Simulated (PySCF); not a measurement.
B2(mu-H)2(H)4 (B2H6), SMILES B.B (of the two monomers; the molecule is their bridged dimer), neutral, multiplicity 1.

Geometry optimised at PBE0-D3(BJ)/def2-TZVP. The isomer is the one that the SMILES or the coordinates give; other isomers of the formula were not compared.

Two levels are set side by side: PBE/def2-TZVPD (PySCF) and B3LYP/def2-TZVPD (PySCF). Same geometry, gas phase. Differences are taken from unrounded values.

```csv
quantity,B3LYP
orbital gap (eV),7.91
highest occupied level (eV),-9.05
lowest empty level (eV),-1.14
mean polarisability (bohr³),33.8
```

Question: What does PBE give, and how far is it from B3LYP? (The exact figures need the calculation; the answer reports its results.)

Answer: 
```tsv
quantity	PBE	PBE minus B3LYP
orbital gap (eV)	5.84	-2.08
highest occupied level (eV)	-7.81	1.24
lowest empty level (eV)	-1.97	-0.83
mean polarisability (bohr³)	34.8	1.0
```

PBE's occupied levels lie high since its potential decays too fast outside the molecule; exact exchange lowers them and widens the gap. Differences between two approximate levels are no errors against the true value.

Rough cost on one machine, each run with all the roots and properties that it gave: B3LYP against PBE within a factor of 2.
